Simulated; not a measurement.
Reactions of `[SiH3]OC[SiH2]Cl`.

Isolated molecules relaxed with PBE0-D4/def2-TZVP; ΔE leaves out vibrations. CCSD(T)/CBS is the MP2 limit (def2-TZVPP, def2-QZVPP) plus CCSD(T) − MP2 in def2-TZVPP, frozen cores. This one scheme is used for every species. Elements past krypton have def2 core potentials. For In outer-core shells are correlated without core-valence functions, which leaves a few kJ/mol of doubt a bond. Each species was taken in one conformer, which may not be the lowest.

Question: Order these by ΔE at CCSD(T)/CBS, lowest first. (An estimate is asked.)
A. `[SiH3]OC[SiH2]Cl` + `C=C` → `C=CCO[SiH3]` + `[SiH3]Cl`
B. `[SiH3]OC[SiH2]Cl` + `C=CN[SiH3]` → `C=CN([SiH3])[SiH2]Cl` + `CO[SiH3]`
C. `[SiH3]OC[SiH2]Cl` + `[NH2][In]([OH])[SH]` → `[NH2][In]([SH])[O][SiH3]` + `OC[SiH2]Cl`
D. `[SiH3]OC[SiH2]Cl` + `F[SiH]1CO1` → `Cl[SiH2][SiH]1CO1` + `FCO[SiH3]`
E. `[SiH3]OC[SiH2]Cl` + `CO[SiH](F)S` → `CO[SiH](F)S[SiH2]Cl` + `CO[SiH3]`
F. `[SiH3]OC[SiH2]Cl` + `O=C(O)O` → `O=C(O)O[SiH3]` + `OC[SiH2]Cl`
G. `[SiH3]OC[SiH2]Cl` + `BN(C)[SiH2]F` → `CN([SiH3])[SiH2]F` + `BOC[SiH2]Cl`
H. `[SiH3]OC[SiH2]Cl` + `C=CN(C)C` → `C=CN(C)[SiH2]Cl` + `CCO[SiH3]`

Answer: H (-113.9 kJ/mol), E (-81.0 kJ/mol), B (-67.1 kJ/mol), C (-21.0 kJ/mol), F (+5.2 kJ/mol), A (+14.4 kJ/mol), G (+25.5 kJ/mol), D (+184.8 kJ/mol).

Largest T1 diagnostic: 0.015, for `[NH2][In]([OH])[SH]`.

Wall-clock times of runs on species here: PBE0-D4/def2-TZVP vibrational analysis (15 runs), 12 s to 3.2 min each. They ran on 2 to 4 threads of various AMD EPYC, Arm Neoverse and Intel Xeon processors (where recorded), plus one NVIDIA H100 GPU for 2 of the runs. Some shared hosts and GPUs; development build.
